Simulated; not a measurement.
Q: Species: Pu34+. Configuration: [Xe] 4f4 6s2 (not the ground configuration). Calculated with a radial shooting solver on a logarithmic mesh with Libxc functionals: Dirac Kohn-Sham, PBE, spin-unpolarised, spherical densities, finite nucleus; open shells fill j = l - 1/2 first; Fermi nuclear charge, rms radius 5.8948 fm. Some entries of the table are withheld. Estimate them.

orbital,occ.,eigenvalue (eV),<1/r> (bohr^-1),r(max) (bohr)
1s1/2,2,-123211.6,127.3,(1)
2s1/2,2,-24314.15,32.33,0.04701
2p1/2,2,-23532.67,32.33,0.03332
2p3/2,4,-19276.61,23.35,0.04252
3s1/2,2,-7200.068,11.78,0.1327
3p1/2,2,-6841.982,11.69,0.1226
3p3/2,4,-5848.188,9.331,0.1406
3d3/2,4,-5280.083,(2),0.1081
3d5/2,6,-5080.917,(3),0.1128
4s1/2,2,-2751.155,5.282,(4)
4p1/2,2,-2588.723,(5),0.2842
4p3/2,4,-2296.969,(6),0.3159
4d3/2,4,-2040.465,4.237,(7)
4d5/2,6,-1984.140,4.076,(8)
4f5/2,4,-1663.499,3.878,0.2540
4f7/2,0,-1646.967,3.818,0.2575
5s1/2,2,-1341.821,2.717,0.5521
5p1/2,2,-1267.981,2.649,0.5573
5p3/2,4,-1165.519,2.338,0.6071
5d3/2,0,-1049.573,2.231,0.6163
5d5/2,0,-1029.791,2.170,0.6296
6s1/2,2,-792.8925,1.629,0.9377
6p1/2,0,-756.0476,(9),0.9567
6p3/2,0,-709.3849,(10),1.024

A: 
(1) 1s1/2 r(max) (bohr): 0.007818
(2) 3d3/2 <1/r> (bohr^-1): 9.218
(3) 3d5/2 <1/r> (bohr^-1): 8.752
(4) 4s1/2 r(max) (bohr): 0.2892
(5) 4p1/2 <1/r> (bohr^-1): 5.190
(6) 4p3/2 <1/r> (bohr^-1): 4.381
(7) 4d3/2 r(max) (bohr): 0.3007
(8) 4d5/2 r(max) (bohr): 0.3094
(9) 6p1/2 <1/r> (bohr^-1): 1.589
(10) 6p3/2 <1/r> (bohr^-1): 1.443

Timing: the run behind this took 0.13 s of wall time on one thread (processor not recorded).
